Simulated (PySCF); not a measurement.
Isomers of C6H13FSi2.

All values: PBE0/pcSseg-1 (PySCF) at GFN2-xTB geometries, gas phase, one conformer each.

Task: Rank by the lowest IAO charge on any atom, highest value first.
A. `[CH2:1]=[CH:2][Si@@H:3]1[SiH2:4][C@@H:5]([CH2:6][CH3:7])[C@H:8]1[F:9]` with C1–C2–Si3–Si4 -130°, Si4–C5–C6–C7 -178°, C2–Si3–Si4–C5 -94°, Si3–Si4–C5–C6 -143°, Si4–C5–C8–F9 -92°, C2–Si3–C8–C5 97°
B. `[CH2:1]=[CH:2][CH2:3][Si@@H:4]1[CH2:5][SiH2:6][C@@H:7]([F:8])[CH2:9]1` with C1–C2–C3–Si4 -101°, C2–C3–Si4–C5 52°, C3–Si4–C5–Si6 -121°, Si4–C5–Si6–C7 -18°, C5–Si6–C7–F8 -79°, Si6–C7–C9–Si4 -43°
C. `[CH3:1][C:2]#[C:3][C@@:4]([CH3:5])([SiH3:6])[C@@H:7]([F:8])[SiH3:9]` with C3–C4–C7–F8 -85°
D. `[CH2:1]=[CH:2][C@H:3]([SiH3:4])[SiH2:5]/[CH:6]=[CH:7]/[CH2:8][F:9]` with C1–C2–C3–Si4 -115°, C2–C3–Si5–C6 180°, C3–Si5–C6–C7 119°, C6–C7–C8–F9 144°
E. `[CH:1]#[C:2][SiH2:3][C@@H:4]([CH2:5][F:6])[CH2:7][SiH2:8][CH3:9]` with C2–Si3–C4–C5 177°, Si3–C4–C5–F6 59°, Si3–C4–C7–Si8 171°, C4–C7–Si8–C9 -164°
F. `[CH3:1][C:2]#[C:3][Si@@H:4]([F:5])[C@@H:6]([CH3:7])[CH2:8][SiH3:9]` with C3–Si4–C6–C7 -65°, Si4–C6–C8–Si9 67°

Result: A (-0.418 e), C (-0.435 e), F (-0.538 e), D (-0.640 e), E (-0.712 e), B (-0.833 e).

Task: Rank by LUMO energy, lowest first.
A. `[CH3:1][C:2]#[C:3][C@@:4]([CH3:5])([SiH3:6])[C@@H:7]([F:8])[SiH3:9]` with C3–C4–C7–F8 -85°
B. `[CH2:1]=[CH:2][CH2:3][Si@@H:4]1[CH2:5][SiH2:6][C@@H:7]([F:8])[CH2:9]1` with C1–C2–C3–Si4 -101°, C2–C3–Si4–C5 52°, C3–Si4–C5–Si6 -121°, Si4–C5–Si6–C7 -18°, C5–Si6–C7–F8 -79°, Si6–C7–C9–Si4 -43°
C. `[CH3:1][C:2]#[C:3][Si@@H:4]([F:5])[C@@H:6]([CH3:7])[CH2:8][SiH3:9]` with C3–Si4–C6–C7 -65°, Si4–C6–C8–Si9 67°
D. `[CH3:1][SiH2:2]/[CH:3]=[C:4]1\[CH2:5][CH2:6][SiH2:7][C@@H:8]1[F:9]` with C1–Si2–C3–C4 -175°, C3–C4–C5–C6 -126°, C4–C5–C6–Si7 -36°, C5–C6–Si7–C8 12°, C6–Si7–C8–F9 136°
E. `[CH2:1]=[CH:2][Si@@H:3]1[SiH2:4][C@@H:5]([CH2:6][CH3:7])[C@H:8]1[F:9]` with C1–C2–Si3–Si4 -130°, Si4–C5–C6–C7 -178°, C2–Si3–Si4–C5 -94°, Si3–Si4–C5–C6 -143°, Si4–C5–C8–F9 -92°, C2–Si3–C8–C5 97°
F. `[CH3:1][CH2:2][C@@H:3]1[SiH2:4][CH:5]=[CH:6][SiH2:7][C@@H:8]1[F:9]` with C1–C2–C3–Si4 -75°, C2–C3–Si4–C5 -69°, C3–Si4–C5–C6 -22°, C5–C6–Si7–C8 -6°, C6–Si7–C8–F9 165°

Result: F (-0.95 eV), E (-0.76 eV), D (-0.45 eV), C (-0.28 eV), B (0.07 eV), A (0.50 eV).

Task: Rank by HOMO–LUMO gap, highest first.
A. `[CH3:1][C:2]#[C:3][Si@@H:4]([F:5])[C@@H:6]([CH3:7])[CH2:8][SiH3:9]` with C3–Si4–C6–C7 -65°, Si4–C6–C8–Si9 67°
B. `[CH2:1]=[CH:2][CH2:3][Si@@H:4]1[CH2:5][SiH2:6][C@@H:7]([F:8])[CH2:9]1` with C1–C2–C3–Si4 -101°, C2–C3–Si4–C5 52°, C3–Si4–C5–Si6 -121°, Si4–C5–Si6–C7 -18°, C5–Si6–C7–F8 -79°, Si6–C7–C9–Si4 -43°
C. `[CH2:1]=[CH:2][Si@@H:3]1[SiH2:4][C@@H:5]([CH2:6][CH3:7])[C@H:8]1[F:9]` with C1–C2–Si3–Si4 -130°, Si4–C5–C6–C7 -178°, C2–Si3–Si4–C5 -94°, Si3–Si4–C5–C6 -143°, Si4–C5–C8–F9 -92°, C2–Si3–C8–C5 97°
D. `[CH3:1][CH2:2][C@@H:3]1[SiH2:4][CH:5]=[CH:6][SiH2:7][C@@H:8]1[F:9]` with C1–C2–C3–Si4 -75°, C2–C3–Si4–C5 -69°, C3–Si4–C5–C6 -22°, C5–C6–Si7–C8 -6°, C6–Si7–C8–F9 165°
E. `[CH3:1][SiH2:2][C:3]1=[CH:4][CH2:5][CH2:6][SiH2:7][C@@H:8]1[F:9]` with C1–Si2–C3–C4 109°, C3–C4–C5–C6 59°, C4–C5–C6–Si7 -53°, C5–C6–Si7–C8 7°, C6–Si7–C8–F9 165°
F. `[CH:1]#[C:2][SiH2:3][C@@H:4]([CH2:5][F:6])[CH2:7][SiH2:8][CH3:9]` with C2–Si3–C4–C5 177°, Si3–C4–C5–F6 59°, Si3–C4–C7–Si8 171°, C4–C7–Si8–C9 -164°

Result: F (7.75 eV), A (7.53 eV), B (7.26 eV), D (7.03 eV), E (6.80 eV), C (6.55 eV).

All values together:

```json
{"SMILES": "CC#C[Si@@H](F)[C@@H](C)C[SiH3]", "μ (D)": "2.75", "HOMO (eV)": "-7.81", "LUMO (eV)": "-0.28", "lowest IAO charge (e)": "-0.538 (F)", "highest IAO charge (e)": "+1.203 (Si)", "lowest Hirshfeld charge (e)": "-0.206 (F)", "highest Hirshfeld charge (e)": "+0.441 (Si)"}
{"SMILES": "C[SiH2]/C=C1\\CC[SiH2][C@@H]1F", "μ (D)": "1.77", "HOMO (eV)": "-7.18", "LUMO (eV)": "-0.45", "lowest IAO charge (e)": "-0.712 (C)", "highest IAO charge (e)": "+0.757 (Si)", "lowest Hirshfeld charge (e)": "-0.212 (C)", "highest Hirshfeld charge (e)": "+0.346 (Si)"}
{"SMILES": "C#C[SiH2][C@@H](CF)C[SiH2]C", "μ (D)": "1.72", "HOMO (eV)": "-7.76", "LUMO (eV)": "-0.01", "lowest IAO charge (e)": "-0.712 (C)", "highest IAO charge (e)": "+0.765 (Si)", "lowest Hirshfeld charge (e)": "-0.212 (C)", "highest Hirshfeld charge (e)": "+0.353 (Si)"}
{"SMILES": "CC[C@@H]1[SiH2]C=C[SiH2][C@@H]1F", "μ (D)": "1.81", "HOMO (eV)": "-7.98", "LUMO (eV)": "-0.95", "lowest IAO charge (e)": "-0.414 (C)", "highest IAO charge (e)": "+0.729 (Si)", "lowest Hirshfeld charge (e)": "-0.128 (C)", "highest Hirshfeld charge (e)": "+0.335 (Si)"}
{"SMILES": "C[SiH2]C1=CCC[SiH2][C@@H]1F", "μ (D)": "2.38", "HOMO (eV)": "-7.05", "LUMO (eV)": "-0.24", "lowest IAO charge (e)": "-0.717 (C)", "highest IAO charge (e)": "+0.769 (Si)", "lowest Hirshfeld charge (e)": "-0.215 (C)", "highest Hirshfeld charge (e)": "+0.339 (Si)"}
{"SMILES": "C=C[C@H]([SiH3])[SiH2]/C=C/CF", "μ (D)": "1.27", "HOMO (eV)": "-7.08", "LUMO (eV)": "-0.65", "lowest IAO charge (e)": "-0.640 (C)", "highest IAO charge (e)": "+0.766 (Si)", "lowest Hirshfeld charge (e)": "-0.189 (C)", "highest Hirshfeld charge (e)": "+0.334 (Si)"}
{"SMILES": "C=CC[Si@@H]1C[SiH2][C@@H](F)C1", "μ (D)": "1.70", "HOMO (eV)": "-7.19", "LUMO (eV)": "0.07", "lowest IAO charge (e)": "-0.833 (C)", "highest IAO charge (e)": "+0.908 (Si)", "lowest Hirshfeld charge (e)": "-0.254 (C)", "highest Hirshfeld charge (e)": "+0.372 (Si)"}
{"SMILES": "CC#C[C@@](C)([SiH3])[C@@H](F)[SiH3]", "μ (D)": "1.88", "HOMO (eV)": "-7.11", "LUMO (eV)": "0.50", "lowest IAO charge (e)": "-0.435 (C)", "highest IAO charge (e)": "+0.619 (Si)", "lowest Hirshfeld charge (e)": "-0.113 (C)", "highest Hirshfeld charge (e)": "+0.300 (Si)"}
{"SMILES": "C=C[Si@@H]1[SiH2][C@@H](CC)[C@H]1F", "μ (D)": "2.00", "HOMO (eV)": "-7.32", "LUMO (eV)": "-0.76", "lowest IAO charge (e)": "-0.418 (C)", "highest IAO charge (e)": "+0.594 (Si)", "lowest Hirshfeld charge (e)": "-0.139 (C)", "highest Hirshfeld charge (e)": "+0.261 (Si)"}
```

Conformers: `[CH3:1][C:2]#[C:3][Si@@H:4]([F:5])[C@@H:6]([CH3:7])[CH2:8][SiH3:9]` with C3–Si4–C6–C7 -65°, Si4–C6–C8–Si9 67°; `[CH3:1][SiH2:2]/[CH:3]=[C:4]1\[CH2:5][CH2:6][SiH2:7][C@@H:8]1[F:9]` with C1–Si2–C3–C4 -175°, C3–C4–C5–C6 -126°, C4–C5–C6–Si7 -36°, C5–C6–Si7–C8 12°, C6–Si7–C8–F9 136°; `[CH:1]#[C:2][SiH2:3][C@@H:4]([CH2:5][F:6])[CH2:7][SiH2:8][CH3:9]` with C2–Si3–C4–C5 177°, Si3–C4–C5–F6 59°, Si3–C4–C7–Si8 171°, C4–C7–Si8–C9 -164°; `[CH3:1][CH2:2][C@@H:3]1[SiH2:4][CH:5]=[CH:6][SiH2:7][C@@H:8]1[F:9]` with C1–C2–C3–Si4 -75°, C2–C3–Si4–C5 -69°, C3–Si4–C5–C6 -22°, C5–C6–Si7–C8 -6°, C6–Si7–C8–F9 165°; `[CH3:1][SiH2:2][C:3]1=[CH:4][CH2:5][CH2:6][SiH2:7][C@@H:8]1[F:9]` with C1–Si2–C3–C4 109°, C3–C4–C5–C6 59°, C4–C5–C6–Si7 -53°, C5–C6–Si7–C8 7°, C6–Si7–C8–F9 165°; `[CH2:1]=[CH:2][C@H:3]([SiH3:4])[SiH2:5]/[CH:6]=[CH:7]/[CH2:8][F:9]` with C1–C2–C3–Si4 -115°, C2–C3–Si5–C6 180°, C3–Si5–C6–C7 119°, C6–C7–C8–F9 144°; `[CH2:1]=[CH:2][CH2:3][Si@@H:4]1[CH2:5][SiH2:6][C@@H:7]([F:8])[CH2:9]1` with C1–C2–C3–Si4 -101°, C2–C3–Si4–C5 52°, C3–Si4–C5–Si6 -121°, Si4–C5–Si6–C7 -18°, C5–Si6–C7–F8 -79°, Si6–C7–C9–Si4 -43°; `[CH3:1][C:2]#[C:3][C@@:4]([CH3:5])([SiH3:6])[C@@H:7]([F:8])[SiH3:9]` with C3–C4–C7–F8 -85°; `[CH2:1]=[CH:2][Si@@H:3]1[SiH2:4][C@@H:5]([CH2:6][CH3:7])[C@H:8]1[F:9]` with C1–C2–Si3–Si4 -130°, Si4–C5–C6–C7 -178°, C2–Si3–Si4–C5 -94°, Si3–Si4–C5–C6 -143°, Si4–C5–C8–F9 -92°, C2–Si3–C8–C5 97°.

Time and hardware: 9 timed runs behind this (PBE0/pcSseg-1 NMR shielding; inputs of 22 atoms) took 46 s to 2.1 min of wall time each (median 96 s), on one thread of Arm Neoverse N1 or Arm Neoverse V1 (where recorded). Some hosts were shared, so the times are rough.
